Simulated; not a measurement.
C₂H₄I, charge +1, singlet, at a GFN2-xTB geometry (a state made from the parent by changing its charge) (all electrons, no relativity). Base run: the program with CAM-B3LYP/3-21G.

Input for the program:
Input:
```yaml
crystal:
  periodic: [false, false, false]
  atoms:
    - {symbol: C, position_ang: [-2.42900369, 0.24866620, 0.38758875]}
    - {symbol: C, position_ang: [-1.14988099, 0.83954199, 0.18224181]}
    - {symbol: I, position_ang: [0.58482485, -0.16816691, -0.09313251]}
    - {symbol: H, position_ang: [-2.87247593, 0.65057255, 1.31520697]}
    - {symbol: H, position_ang: [-3.13960746, 0.64769703, -0.35705114]}
    - {symbol: H, position_ang: [-2.44692986, -0.83977085, 0.39232395]}
    - {symbol: H, position_ang: [-1.06339554, 1.92509834, 0.16655971]}
basis:
  gaussian:
    orbitals: 3-21G.json
hamiltonian:
  xc: cam_b3lyp
total_charge: 1
```
The basis file holds 3-21G in the JSON format of the Basis Set Exchange.

The base run was repeated with changes; each row names its change, and settings that it needs were set with it.

```csv
change,E (Eh)
base,-6968.58795
functional = wB97M-V,…
functional = r2scan,…
functional = pbe0,-6967.89281
functional = wB97X-V,…
functional = pbe0; dispersion = d3bjatm,-6967.89713
functional = pbe; dispersion = d4,-6967.70667
functional = b3lyp5,-6968.14967
functional = revpbe,…
functional = B97M-V,-6967.45469
functional = lc_wpbe,-6967.65306
functional = hse06,-6967.92562
functional = pbe,-6967.70275
```

Q: Some entries are withheld; supply them.

A: 
- functional = wB97M-V, E (Eh): -6968.02566
- functional = r2scan, E (Eh): -6968.21969
- functional = wB97X-V, E (Eh): -6967.94260
- functional = revpbe, E (Eh): -6968.01240

Totals shift with the method and basis; they matter in differences.
